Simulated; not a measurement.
A set of 12 reactions (group exchange), with CCSD(T)/CBS values in kJ/mol:

```tsv
reaction	ΔE
`[CH3][Sn][Cl]` + `C=CCC` → `[CH3][Sn][CH3]` + `C=CCCl`	186.1
`B[NH][AlH2]` + `OBS` → `BB(O)S` + `[NH2][AlH2]`	153.2
`C=CB(N)[SiH2]F` + `C=CC(C)Cl` → `C=CB(N)[SiH3]` + `C=CC(C)(F)Cl`	190.2
`CO[SiH](Br)O[SiH3]` + `C=CC(F)Cl` → `C=C(C)C(F)Cl` + `O[SiH](Br)O[SiH3]`	-70.7
`[SiH3][S][GaH][SiH3]` + `C=C([SiH3])[SiH3]` → `[SiH3]C=C([SiH3])[SiH3]` + `[SiH3][GaH][SH]`	73.2
`OCB[SiH3]` + `BSCS` → `BSCB[SiH3]` + `OCS`	-8.3
`F[Si]1([SeH])CO1` + `N[SiH2][SiH3]` → `N[SiH2][SiH2][SeH]` + `F[SiH]1CO1`	-2.6
`CBC1=CB1` + `C[O][GeH]([NH2])[Cl]` → `C[O][Ge]([CH3])([NH2])[Cl]` + `BC1=CB1`	-7.2
`[OH][AlH2]` + `OCO[SiH2]F` → `[OH][AlH][CH2]O[SiH2]F` + H₂O	-33.6
`CS[SiH2][SiH3]` + `OC(O)I` → `[SiH3][SiH2]I` + `CSC(O)O`	-43.0
`CCB(S)O[SiH3]` + `COC` → `COB(S)O[SiH3]` + `CCC`	-165.9
`CBI` + `F[SiH2][SeH]` → `C[SiH](F)[SeH]` + `BI`	1.9
```

Isolated molecules relaxed with PBE0-D4/def2-TZVP; ΔE leaves out vibrations. CCSD(T)/CBS is the MP2 limit (def2-TZVPP, def2-QZVPP) plus CCSD(T) − MP2 in def2-TZVPP, frozen cores. This one scheme is used for every species. DFT in def2-TZVPP. B3LYP here is the variant with VWN-RPA as its local correlation; programs differ in this. def2 core potentials past Kr. For Br, Ga, Ge, I, Se, Sn outer-core shells are correlated without core-valence functions, which leaves a few kJ/mol of doubt a bond. Scalar relativity is left out up to krypton. One conformer a species, not always the lowest.

Question: Give the mean, mean absolute and largest difference (level minus CCSD(T)/CBS, kJ/mol) for: PBE0-D4, ωB97M-V, B2PLYP, PBE, r2SCAN, PBE0, B3LYP, HF/def2-TZVPP, SCS-MP2/def2-TZVPP, CCSD/def2-TZVPP, CCSD(T)/def2-TZVPP, MP2/def2-QZVPP, SCS-MP2/def2-QZVPP, CCSD/CBS(def2). (Best estimate.)

Answer: The calculation gave: 
```tsv
level	mean	mean absolute	largest
PBE0-D4	0.3	3.6	-14.2
ωB97M-V	0.5	2.9	-10.7
B2PLYP	3.1	3.7	9.4
PBE	1.0	6.2	-19.8
r2SCAN	1.1	4.1	-14.5
PBE0	1.5	4.2	-13.4
B3LYP	4.6	5.9	15.1
HF/def2-TZVPP	8.8	11.5	34.8
SCS-MP2/def2-TZVPP	2.0	2.6	9.1
CCSD/def2-TZVPP	1.2	2.6	9.2
CCSD(T)/def2-TZVPP	0.1	2.7	7.1
MP2/def2-QZVPP	0.1	3.3	9.0
SCS-MP2/def2-QZVPP	2.0	2.4	8.1
CCSD/CBS(def2)	1.1	2.0	5.9
```

The largest T1 diagnostic in the set is 0.014, for `BSCB[SiH3]` (customary mark 0.02).

CCSD(T)/CBS is a level of theory with its own doubt, and the functionals carry their triple-zeta basis error, so these figures describe this set and don't rank the functionals.

Wall times of runs on species here (3 to 15 atoms): PBE0-D4/def2-TZVPP single point (48 runs), 0.2 to 13 s each on 2 to 4 threads, plus one NVIDIA H100 GPU for 6 of the runs; wB97M-V/def2-TZVPP single point (48 runs), 0.55 to 19 s each on 2 to 4 threads, plus one NVIDIA H100 GPU for 6 of the runs; PBE0-D4/def2-TZVP relaxation (48 runs), 0.8 s to 4.5 min each on 2 to 4 threads, plus one NVIDIA H100 GPU for 7 of the runs; PBE0-D4/def2-TZVP vibrational analysis (29 runs), 0.8 s to 3.1 min each on 2 to 4 threads. They ran on various AMD EPYC, Arm Neoverse and Intel Xeon processors (where recorded). Some hosts and some GPUs were shared, and the program was a development build.
